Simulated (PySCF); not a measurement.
Here is a job for PySCF.
```python
from pyscf import gto, scf, cc

mol = gto.M(
    atom='''
F    -1.133305   -0.976862    0.029427
C    -0.358184    0.026604    0.000082
F    -0.976565    1.133574   -0.028942
Cl    1.243408   -0.092355   -0.000286
''',
    basis='cc-pvdz',
    charge=1,
    spin=0,
    verbose=3,
)

mf = scf.RHF(mol)
mf.kernel()

mycc = cc.CCSD(mf)
mycc.kernel()
et = mycc.ccsd_t()
print('E(CCSD(T)) = %.10f' % (mycc.e_tot + et))
```

What does this run give for the total energy, SCF-reference HOMO-LUMO gap, MP2 correlation energy, SCF-reference HOMO energy, coupled-cluster correlation energy (without the perturbative part)?


```yaml
total_energy: -696.5603 Eh
SCF-reference HOMO-LUMO gap: 15.70 eV
MP2 correlation energy: -0.6449 Eh
SCF-reference HOMO energy: -21.75 eV
coupled-cluster correlation energy (without the perturbative part): -0.6574 Eh
```
